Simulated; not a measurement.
BFH3ISi, SMILES `B[SiH](F)I`. Charge 0, multiplicity 1. I takes the def2 core potential.

```
atom   x (Å)   y (Å)   z (Å)
  B1  -0.656   0.893  -0.106
 Si2   0.439  -0.685  -0.392
  F3  -0.184  -2.138  -0.566
  I4   0.533  -0.039   2.036
  H5  -0.150   1.966  -0.233
  H6  -1.812   0.760   0.149
  H7   1.829  -0.756  -0.890
```

(1) What are the harmonic wavenumbers in cm⁻¹ at PBE0-D4/def2-TZVP (finite differences of forces, unscaled)? (Estimate.)

(2) Is this a minimum?

(3) Give the ideal-gas thermochemistry at 298.15 K and 1 bar (rigid rotor, harmonic oscillator; point group C1, symmetry number 1).

(4) Rotational constants (cm⁻¹)?

Results:

(1) The program gave: 142, 169, 221, 314, 569, 594, 644, 688, 837, 864, 932, 1114, 2261, 2602, 2707.

(2) Yes, all 15 modes are real.

(3) Zero-point energy 87.7 kJ/mol; H(298) − E = 105.5 kJ/mol; entropy 333.8 J/(mol·K), of which translation 174.2, rotation 114.9, vibration 44.7; G(298) − E = 5.9 kJ/mol.

(4) 0.2135, 0.05469, 0.04738.

Wall-clock times of runs on this molecule (7 atoms): PBE0-D4/def2-TZVP relaxation, 45 s; PBE0-D4/def2-TZVP vibrational analysis, 2.3 min. They ran on 2 threads of Arm Neoverse V1. The hosts were shared, and the program was a development build.
